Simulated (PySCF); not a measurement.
def2 core potentials replace the inner electrons of Sr.

Excitations are Tamm–Dancoff values on a coarser integration grid. The basis has no diffuse functions, so Rydberg states are missing or too high.

Cartesian coordinates (Å):
```xyz
21

Sr     0.0014    -0.0111     0.0000
C      0.0050     1.2117     2.5468
C     -1.1454     0.3775     2.5521
C     -0.7074    -0.9745     2.5599
C      0.7137    -0.9758     2.5580
C      1.1540     0.3754     2.5512
H      0.0061     2.3022     2.5950
H     -2.1819     0.7156     2.6050
H     -1.3490    -1.8555     2.6198
H      1.3537    -1.8580     2.6167
H      2.1911     0.7117     2.6037
C     -0.0022     1.2068    -2.5489
C      1.1462     0.3697    -2.5556
C      0.7049    -0.9812    -2.5585
C     -0.7162    -0.9789    -2.5554
C     -1.1532     0.3733    -2.5496
H     -0.0006     2.2972    -2.5989
H      2.1834     0.7051    -2.6121
H      1.3442    -1.8640    -2.6177
H     -1.3584    -1.8597    -2.6114
H     -2.1896     0.7121    -2.6001
```
Charge 0, multiplicity 1.

**Question.** What is the computed HOMO, S1 excitation (TDA) and HOMO–LUMO gap (ωB97X-D3(BJ)/def2-TZVP // B3LYP-D3(BJ)/def2-SVP run with PySCF)?

**Answer.** 
The HOMO is -8.24 eV. The S1 excitation (TDA) is 4.75 eV and the HOMO–LUMO gap is 8.76 eV.
